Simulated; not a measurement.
The numbers below are computed, except where a source is named.
Question: Numerical settings for neutral bohrium, [Rn] 5f14 6d5 7s2. Level of theory: Dirac Kohn-Sham, PBE, spin-unpolarised, spherical densities, finite nucleus; open shells are shared between the two j in proportion to 2j + 1; Fermi nuclear charge, rms radius 5.97 fm (estimated from 0.836 A^(1/3) + 0.57 fm) (a radial shooting solver on a logarithmic mesh with Libxc functionals). The defaults (mesh step 0.008 in ln r, mesh end at 40 bohr or more with all orbitals vanishing there, Anderson mixing 0.5 over 9 steps, residual threshold near 1e-9 with the energy settled to 1e-9 hartree or 1e-11 of itself, here a cap of 78 iterations) give E = -41792.658 hartree and 6d5/2 at -3.853 eV in 15 iterations. Times are rough (one thread of a shared host). One setting is changed at a time: mesh step in ln r 0.012; mesh step in ln r 0.08; mesh step in ln r 0.005; mesh end (bohr) 5; mesh end (bohr) 1; residual threshold 0.001; residual threshold 0.01; mixing 2.5; linear mixing, mixing 1; linear mixing, mixing 0.2; mixing history 2; iteration cap 3. Which runs fail to converge, and which converge to a wrong energy?

Answer: Not converged within the cap: mesh step in ln r 0.08; linear mixing, mixing 1; linear mixing, mixing 0.2; iteration cap 3. Settled on a wrong energy, with an occupied level pushed above zero by the early mesh end: mesh end (bohr) 1 (+512 hartree). Apart from these: settings that end as converged yet miss the energy by more than 1 mhartree: mesh end (bohr) 5 (+0.158 hartree).

Timing: 13 timed runs behind this (5 unconverged or failed) lasted 0.02 to 4.1 s of wall time each (median 0.18 s), on one thread of Arm Neoverse V2. The machines were shared, so the times are rough.
